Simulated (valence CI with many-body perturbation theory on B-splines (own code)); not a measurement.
# Fl107+: electric-dipole lines

Computed by valence CI with perturbative core correlation (CI+MBPT): five valence electrons over a frozen Dirac-Fock core [He], a basis of 11 s, 11 p, 10 d, 8 f, 5 g, 2 h functions for each j, with the one-electron correlation potential Σ1 (screened to all orders), the two-electron term Σ2, the three-electron term Σ3, Breit, model QED; selected single and double excitations, second order for the rest, scaled by the run's own slope (own B-spline code, finite nucleus).

No measured spectrum was set against this ion. As an estimate, large intervals hold to a few tenths of a per cent, small ones and those within an open d or f shell to about a per cent. Among the levels kept, up to 5100 cm⁻¹ of a level comes from second order outside the variational space, and about a tenth of that is noise between levels of different J, which matters for small intervals. The start configuration was taken from a lighter ion of the sequence.

Lines 101 to 150 of 600 in falling wavelength, among levels below 38809 eV, chosen from the strongest by gf and those to the six lowest levels. Wavelengths and rates use the calculated energies. Electric multipoles are in the length gauge, E1 and E2 with the static RPA response of the core. Weak lines are less certain than strong ones. Lines between different terms over intervals too small for the method are left out, as are lines whose strength nearly cancels. The highest levels of a list are the least certain.

Levels are named by their leading jj configuration (3d3/2^4 stands for four electrons in 3d with j = 3/2), which in mixed levels can hold well under half, so a name can repeat and another be missing. Letters in brackets count levels of one name in rising energy.

```csv
λ vac (nm),Upper,Lower,A (s⁻¹),log gf,Branch %
1.719,(2s 2p1/2^2 2p3/2 3d5/2) J=1/2,(2s 2p1/2^2 2p3/2 3p3/2) J=1/2 [b],1.03e+11,-2.04,0.0
1.718,(2s 2p1/2^2 2p3/2 3d5/2) J=3/2 [b],(2s^2 2p1/2 2p3/2 3d5/2) J=5/2 [a],3.37e+10,-2.23,0.0
1.709,(2s 2p1/2^2 2p3/2 3p1/2) J=3/2 [b],(2s^2 2p1/2 2p3/2 3p1/2) J=5/2,1.13e+11,-1.71,0.0
1.665,(2s 2p1/2^2 2p3/2 3s) J=3/2 [b],(2s^2 2p1/2 2p3/2 3s) J=5/2,6.75e+10,-1.95,0.0
1.606,(2s^2 2p1/2^2 5d3/2) J=3/2,(2s^2 2p1/2^2 5p1/2) J=1/2,1.35e+13,0.32,1.9
1.589,(2s^2 2p1/2^2 5p3/2) J=3/2,(2s^2 2p1/2^2 5s) J=1/2,1.44e+13,0.34,7.6
1.543,(2s 2p1/2^2 2p3/2^2) J=3/2,(2s^2 2p1/2 2p3/2^2) J=5/2,1.39e+11,-1.70,0.0
1.525,(2s 2p1/2^2 2p3/2^2) J=3/2,(2s^2 2p1/2 2p3/2^2) J=3/2,3.69e+10,-2.29,0.0
1.495,(2s^2 2p1/2 2p3/2 3d5/2) J=3/2 [b],(2s^2 2p1/2 2p3/2 3p3/2) J=1/2 [b],9.37e+11,-0.90,0.0
1.490,(2s^2 2p1/2 2p3/2 3d5/2) J=3/2 [a],(2s^2 2p1/2 2p3/2 3p3/2) J=5/2 [b],7.75e+10,-1.99,0.0
1.490,(2s^2 2p1/2 2p3/2 3d5/2) J=5/2 [a],(2s^2 2p1/2 2p3/2 3p3/2) J=5/2 [b],5.20e+11,-0.98,0.0
1.489,(2p1/2^2 2p3/2^3) J=3/2,(2s 2p1/2 2p3/2^3) J=5/2,2.33e+11,-1.51,0.0
1.487,(2s^2 2p1/2 2p3/2 3d5/2) J=1/2,(2s^2 2p1/2 2p3/2 3p3/2) J=1/2 [b],1.13e+12,-1.12,0.0
1.487,(2s^2 2p1/2 2p3/2 3d5/2) J=3/2 [a],(2s^2 2p1/2 2p3/2 3p3/2) J=3/2 [b],7.05e+11,-1.03,0.0
1.487,(2s^2 2p1/2 2p3/2 3d5/2) J=5/2 [a],(2s^2 2p1/2 2p3/2 3p3/2) J=3/2 [b],1.06e+11,-1.68,0.0
1.475,(2s 2p1/2^2 2p3/2 3d5/2) J=5/2 [a],(2s 2p1/2^2 2p3/2 3p3/2) J=5/2 [a],8.07e+11,-0.80,0.0
1.468,(2s 2p1/2^2 2p3/2 3d5/2) J=7/2 [a],(2s 2p1/2^2 2p3/2 3p3/2) J=5/2 [a],1.58e+12,-0.39,0.0
1.461,(2s 2p1/2^2 2p3/2 3d5/2) J=3/2 [a],(2s 2p1/2^2 2p3/2 3p3/2) J=1/2 [a],7.25e+11,-1.03,0.0
1.458,(2s 2p1/2^2 2p3/2 3d5/2) J=5/2 [b],(2s 2p1/2^2 2p3/2 3p3/2) J=3/2 [b],1.72e+12,-0.48,0.0
1.456,(2s 2p1/2^2 2p3/2 3d5/2) J=3/2 [b],(2s 2p1/2^2 2p3/2 3p3/2) J=1/2 [b],1.42e+12,-0.74,0.0
1.454,(2s^2 2p1/2 2p3/2 3d5/2) J=5/2 [b],(2s^2 2p1/2 2p3/2 3p3/2) J=5/2 [b],2.89e+11,-1.26,0.0
1.451,(2s^2 2p1/2 2p3/2 3d5/2) J=5/2 [b],(2s^2 2p1/2 2p3/2 3p3/2) J=3/2 [b],1.53e+12,-0.54,0.0
1.449,(2s^2 2p1/2 2p3/2 3d5/2) J=7/2 [b],(2s^2 2p1/2 2p3/2 3p3/2) J=5/2 [b],1.70e+12,-0.37,0.0
1.447,(2s^2 2p1/2^2 3d5/2) J=5/2,(2s^2 2p1/2^2 3p3/2) J=3/2,2.15e+12,-0.39,0.0
1.447,(2s 2p1/2^2 2p3/2 3d5/2) J=9/2,(2s 2p1/2^2 2p3/2 3p3/2) J=7/2,2.09e+12,-0.18,39.5
1.444,(2s 2p1/2^2 2p3/2 3d5/2) J=3/2 [b],(2s 2p1/2^2 2p3/2 3p3/2) J=3/2 [b],4.53e+11,-1.25,0.0
1.441,(2s 2p1/2^2 2p3/2 3d5/2) J=7/2 [b],(2s 2p1/2^2 2p3/2 3p3/2) J=5/2 [b],2.15e+12,-0.27,0.1
1.437,(2s 2p1/2^2 2p3/2 3d5/2) J=3/2 [a],(2s 2p1/2^2 2p3/2 3p3/2) J=5/2 [a],1.99e+11,-1.61,0.0
1.433,(2s^2 2p1/2 2p3/2 3d5/2) J=7/2 [a],(2s^2 2p1/2 2p3/2 3p3/2) J=7/2,6.80e+10,-1.78,0.1
1.433,(2p1/2^2 2p3/2^3) J=3/2,(2s 2p1/2 2p3/2^3) J=3/2 [a],5.23e+10,-2.19,0.0
1.429,(2s^2 2p1/2 2p3/2 3d5/2) J=7/2 [a],(2s^2 2p1/2 2p3/2 3p3/2) J=5/2 [a],2.21e+12,-0.27,3.7
1.423,(2s^2 2p1/2 2p3/2 3d5/2) J=9/2,(2s^2 2p1/2 2p3/2 3p3/2) J=7/2,2.23e+12,-0.17,34.0
1.420,(2s 2p1/2^2 2p3/2 3d5/2) J=5/2 [a],(2s 2p1/2^2 2p3/2 3p3/2) J=3/2 [a],1.27e+12,-0.64,0.0
1.407,(2s 2p1/2^2 2p3/2 3d5/2) J=1/2,(2s 2p1/2^2 2p3/2 3p3/2) J=1/2 [a],1.70e+12,-1.00,0.0
1.406,(2s^2 2p1/2 2p3/2 3d5/2) J=3/2 [b],(2s^2 2p1/2 2p3/2 3p3/2) J=5/2 [b],1.24e+11,-1.83,0.0
1.401,(2s 2p1/2^2 2p3/2 3d5/2) J=5/2 [b],(2s 2p1/2^2 2p3/2 3p3/2) J=5/2 [b],3.36e+11,-1.23,0.0
1.396,(2s^2 2p1/2 2p3/2 3d5/2) J=3/2 [a],(2s^2 2p1/2 2p3/2 3p3/2) J=3/2 [a],1.29e+11,-1.82,0.0
1.396,(2s^2 2p1/2 2p3/2 3d5/2) J=5/2 [a],(2s^2 2p1/2 2p3/2 3p3/2) J=3/2 [a],1.53e+12,-0.57,0.0
1.396,(2s^2 2p1/2 2p3/2 3d5/2) J=1/2,(2s^2 2p1/2 2p3/2 3p3/2) J=3/2 [b],1.58e+11,-2.03,0.0
1.395,(2s^2 2p1/2 2p3/2 3d5/2) J=3/2 [a],(2s^2 2p1/2 2p3/2 3p3/2) J=1/2 [a],1.35e+12,-0.80,0.0
1.393,(2s^2 2p1/2 2p3/2 3d5/2) J=5/2 [a],(2s^2 2p1/2 2p3/2 3p3/2) J=7/2,3.82e+10,-2.18,0.0
1.389,(2s^2 2p1/2 2p3/2 3d5/2) J=5/2 [a],(2s^2 2p1/2 2p3/2 3p3/2) J=5/2 [a],4.78e+10,-2.08,0.0
1.385,(2s 2p1/2^2 2p3/2 3d5/2) J=3/2 [a],(2s 2p1/2^2 2p3/2 3p3/2) J=3/2 [a],1.30e+12,-0.83,0.0
1.380,(2s 2p1/2^2 2p3/2 3d5/2) J=5/2 [a],(2s 2p1/2^2 2p3/2 3p3/2) J=7/2,7.29e+10,-1.90,0.0
1.374,(2s 2p1/2^2 2p3/2 3d5/2) J=7/2 [a],(2s 2p1/2^2 2p3/2 3p3/2) J=7/2,5.50e+11,-0.90,0.0
1.362,(2s^2 2p1/2 2p3/2 3d5/2) J=5/2 [b],(2s^2 2p1/2 2p3/2 3p3/2) J=7/2,4.44e+10,-2.13,0.0
1.358,(2s^2 2p1/2 2p3/2 3d5/2) J=7/2 [b],(2s^2 2p1/2 2p3/2 3p3/2) J=7/2,5.06e+11,-0.95,0.0
1.357,(2s^2 2p1/2 2p3/2 3d5/2) J=5/2 [b],(2s^2 2p1/2 2p3/2 3p3/2) J=5/2 [a],4.08e+11,-1.17,0.0
1.336,(2s 2p1/2^2 2p3/2 3d5/2) J=1/2,(2s 2p1/2^2 2p3/2 3p3/2) J=3/2 [a],5.35e+11,-1.54,0.0
1.322,(2s^2 2p1/2 2p3/2 3d5/2) J=3/2 [b],(2s^2 2p1/2 2p3/2 3p3/2) J=3/2 [a],1.14e+12,-0.92,0.0
```

Question: How does gf follow from A for the line at 1.401 nm?

Answer: gf = 1.4992 × (2J+1)_upper × A / σ², with σ = 7139893 cm⁻¹ and 2J+1 = 6: gf = 0.0593.

A run of the calculation behind this took 74 s on one thread of Arm Neoverse V1. The host was shared with other jobs.
